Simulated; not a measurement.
All-electron atom: Es LXX in [Ar] 3d10 4s2 (the NIST ground configuration).

Calculated with a radial shooting solver on a logarithmic mesh with Libxc functionals: scalar-relativistic Kohn-Sham, SOGGA, spin-polarised, spherical densities, point nucleus.

Energy parts (eV):
total: -800500.01
kinetic: 1001863.14
electron-nucleus: -1908628.71
Hartree: 115792.79
exchange-correlation: -9527.23

Orbitals (lengths in bohr, moments of r in powers of bohr; r(max) is where P^2 peaks; r(90%) holds 90 % of the orbital's charge):
| orbital | occ. | eigenvalue (eV) | r(max) | <1/r> | r(90%) | <r^4> |
|---|---|---|---|---|---|---|
| 1s | 2 | -143975.0 | 0.007037 | 141.9 | 0.0227 | 1.301e-07 |
| 2s | 2 | -31368.63 | 0.04283 | 33.52 | 0.0799 | 0.00001699 |
| 2p | 6 | -26159.95 | 0.03750 | 26.62 | 0.0796 | 0.00001681 |
| 3s | 2 | -11243.42 | 0.1209 | 12.47 | 0.190 | 0.0005554 |
| 3p | 6 | -9801.246 | 0.1252 | 10.58 | 0.201 | 0.0006829 |
| 3d | 10 | -8756.680 | 0.1022 | 9.722 | 0.188 | 0.0005093 |
| 4s | 2 | -5591.676 | 0.2535 | 6.135 | 0.361 | 0.007440 |

The highest occupied level is 4s at -5591.7 eV. For comparison, the ionisation energy in NIST's Atomic Spectra Database is 5600 eV (theoretical). In exact Kohn-Sham theory the highest level is minus the ionisation energy, but local and semilocal functionals leave it too shallow, through self-interaction and a potential that decays too fast; potentials with the right tail come closer. Summed over all electrons, <r^2> = 0.5090 bohr^2, which gives a Langevin (diamagnetic) susceptibility term of -0.403 x 10^-6 cm^3/mol. The density falls to 0.001 e/bohr^3 at r = 0.64 bohr.

Beside tabulated values, note that scalar-relativistic runs lack spin-orbit coupling.

The calculation behind this took 0.17 s of wall time on one thread (processor not recorded).
